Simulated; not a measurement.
All-electron atom: Mc in [Rn] 5f14 6d10 7s2 7p3 (a chosen configuration; the ground configuration is not known).

All-electron calculation, scalar-relativistic Kohn-Sham, PBE, spin-polarised, spherical densities, finite nucleus; open shells are filled with parallel spins first (spin-orbit coupling, left out, can overturn this in heavy ions); Fermi nuclear charge, rms radius 6.1 fm (estimated from 0.836 A^(1/3) + 0.57 fm). Program: a radial shooting solver on a logarithmic mesh with Libxc functionals.

Energy parts (hartree):
total: -50426.5800
kinetic: 68430.8867
electron-nucleus: -135893.3489
Hartree: 17754.5268
exchange-correlation: -718.6445

Orbitals (lengths in bohr, moments of r in powers of bohr; r(90%) holds 90 % of the orbital's charge):
orbital  occ.  eigenvalue (hartree)   <1/r>      <r^2>  r(90%)
1s up       1             -7601.715   201.2  0.0001275  0.0179
1s down     1             -7601.714   201.2  0.0001275  0.0179
2s up       1             -1568.983   47.48   0.001846  0.0621
2s down     1             -1568.983   47.48   0.001846  0.0621
2p up       3             -1154.626   32.56   0.001988  0.0662
2p down     3             -1154.626   32.56   0.001988  0.0662
3s up       1             -423.4813   16.76    0.01210   0.152
3s down     1             -423.4808   16.76    0.01210   0.152
3p up       3             -313.3866   12.76    0.01490   0.170
3p down     3             -313.3862   12.76    0.01490   0.170
3d up       5             -250.3189   11.41    0.01282   0.162
3d down     5             -250.3186   11.41    0.01282   0.162
4s up       1             -122.7883   7.304    0.05397   0.313
4s down     1             -122.7877   7.304    0.05397   0.313
4p up       3             -87.21652   5.822    0.06975   0.357
4p down     3             -87.21592   5.822    0.06975   0.357
4d up       5             -63.25440   5.189    0.07538   0.377
4d down     5             -63.25379   5.189    0.07538   0.377
4f up       7             -41.52250   4.818    0.06765   0.368
4f down     7             -41.52191   4.818    0.06765   0.368
5s up       1             -32.85087   3.470     0.2061   0.603
5s down     1             -32.84976   3.470     0.2061   0.603
5p up       3             -20.93271   2.796     0.2809   0.707
5p down     3             -20.93171   2.796     0.2809   0.707
5d up       5             -12.11212   2.393     0.3576   0.808
5d down     5             -12.11083   2.393     0.3576   0.808
5f up       7              -4.10645   1.973     0.4972   0.980
5f down     7              -4.10465   1.973     0.4972   0.980
6s up       1              -6.47655   1.605     0.8260    1.21
6s down     1              -6.47358   1.605     0.8261    1.21
6p up       3              -3.14850   1.229      1.297    1.53
6p down     3              -3.14602   1.229      1.295    1.53
6d up       5              -0.79627  0.8771      2.502    2.19
6d down     5              -0.78354  0.8859      2.435    2.15
7s up       1              -0.68934  0.6202      4.818    2.99
7s down     1              -0.64884  0.6325      4.666    2.94
7p up       3              -0.17605  0.3865      12.02    4.84
7p down     0              -0.11313  0.3879      12.19    4.89

The highest occupied level is 7p up at -4.790 eV. Summed over all electrons, <r^2> = 94.79 bohr^2, which gives a Langevin (diamagnetic) susceptibility term of -75.1 x 10^-6 cm^3/mol. The density falls to 0.001 e/bohr^3 at r = 4.88 bohr. The electron density at the nucleus is 5.385e+07 e/bohr^3 (large components only). The spin density at the nucleus is -174.9 e/bohr^3 (1s -4.7, 2s 2.4, 3s 1.3, 4s 0.2, 5s 1.3, 6s 2.7, 7s -178.2). Spin moment in Bohr magnetons: 3.

The run behind this took 0.39 s on one thread (processor not recorded).
